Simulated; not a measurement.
The numbers below are computed, except where a source is named.
Isoelectronic series with 69 electrons, each ion in its NIST ground configuration. Code: a radial shooting solver on a logarithmic mesh with Libxc functionals. Model: Dirac Kohn-Sham, PBE, spin-unpolarised, spherical densities, finite nucleus; open shells are shared between the two j in proportion to 2j + 1; Fermi nuclear charge, rms radius of each element as measured or else 0.836 A^(1/3) + 0.57 fm. Total energies (hartree) and orbital eigenvalues (eV) (* marks an orbital that is empty in some or all of the ions):

ion	configuration	E (hartree)	4f7/2	6s1/2*	4f5/2
Yb+	[Xe] 4f14 6s1	-14074.0432	-9.1571	-9.2739	-10.4746
Lu2+	[Xe] 4f14 6s1	-14578.4815	-26.1664	-17.5740	-27.6925
Hf3+	[Xe] 4f14 5d1	-15093.9964	-43.2974	-25.9348	-45.0460
Ta4+	[Xe] 4f14 5d1	-15620.5851	-65.9776	-36.7490	-67.9684
W5+	[Xe] 4f14 5d1	-16158.2829	-91.2619	-48.7741	-93.5140
Re6+	[Xe] 4f14 5d1	-16707.1898	-118.9394	-61.9368	-121.4728
Os7+	[Xe] 4f14 5d1	-17267.3534	-148.8713	-76.1894	-151.7072
Ir8+	[Xe] 4f14 5d1	-17838.9601	-180.9579	-91.4993	-184.1183
Pt9+	[Xe] 4f14 5d1	-18422.0347	-215.1242	-107.8423	-218.6324
Au10+	[Xe] 4f14 5d1	-19016.7417	-251.3111	-125.2009	-255.1914
Hg11+	[Xe] 4f14 5d1	-19623.1638	-289.4714	-143.5618	-293.7493
Tl12+	[Xe] 4f14 5d1	-20241.4755	-329.5663	-162.9157	-334.2682
Pb13+	[Xe] 4f14 5d1	-20871.7665	-371.5637	-183.2554	-376.7171
Bi14+	[Xe] 4f14 5d1	-21514.2087	-415.4361	-204.5762	-421.0698
Po15+	[Xe] 4f14 5d1	-22168.8969	-461.1604	-226.8749	-467.3045
At16+	[Xe] 4f14 5d1	-22836.1720	-508.7160	-250.1517	-515.4014
Rn17+	[Xe] 4f14 5d1	-23515.6341	-558.0873	-274.4012	-565.3464

4f7/2 drops below 6s1/2 between Yb+ and Lu2+.

Time and hardware: 17 timed runs behind this needed 0.15 to 2.9 s of wall time each (median 0.16 s), on one thread of Arm Neoverse V2. The hosts were shared with other jobs.
